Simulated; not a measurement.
The numbers below are computed, except where a source is named.
All-electron atom: Fr86+ in 1s0.5 2s0.5 (fractional occupations, a model configuration).

Level of theory: Dirac Kohn-Sham, BLYP, spin-unpolarised, spherical densities, finite nucleus; Fermi nuclear charge, rms radius 5.6951 fm (a radial shooting solver on a logarithmic mesh with Libxc functionals).

Energy parts (hartree):
part                      energy
total                 -2682.1574
kinetic                3495.9899
electron-nucleus      -6178.2875
Hartree                  15.8457
exchange-correlation    -15.7055

Orbitals (lengths in bohr, moments of r in powers of bohr):
| orbital | occ. | eigenvalue (hartree) | <r^2> | small-component weight |
|---|---|---|---|---|
| 1s1/2 | 0.5 | -4251.427 | 0.0002984 | 1.14e-01 |
| 2s1/2 | 0.5 | -1088.554 | 0.004045 | 2.91e-02 |

The highest occupied level is 2s1/2 at -29621 eV. Summed over all electrons, <r^2> = 0.002172 bohr^2, which gives a Langevin (diamagnetic) susceptibility term of -0.00172 x 10^-6 cm^3/mol.

Timing: the run behind this took 0.04 s (wall time) on one thread (processor not recorded).
